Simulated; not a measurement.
Species: Lu+. Configuration: [Xe] 4f14 6s1.75 7s0.25 (fractional occupations, a model configuration). All-electron calculation, Dirac Kohn-Sham, BLYP, spin-unpolarised, spherical densities, finite nucleus; Fermi nuclear charge, rms radius 5.37 fm. Program: a radial shooting solver on a logarithmic mesh with Libxc functionals.

Spin-orbit splittings of the eigenvalues, e(l+1/2) - e(l-1/2), with zeta = 2 splitting/(2l+1) and mean radii in bohr:

shell,occ.,splitting (eV),zeta (eV),<r> j=l-1/2,<r> j=l+1/2
2p,6,1118,745.2,0.06740,0.07501
3p,6,238.4,158.9,0.2020,0.2162
3d,10,52.06,20.82,0.1898,0.1942
4p,6,54.28,36.19,0.4850,0.5177
4d,10,9.907,3.963,0.5410,0.5525
4f,14,1.525,0.4357,0.7136,0.7290
5p,6,6.976,4.650,1.309,1.420
6p,0,0.6491,0.4327,3.997,4.285

Cost: the run behind this took 0.25 s on one thread (processor not recorded).
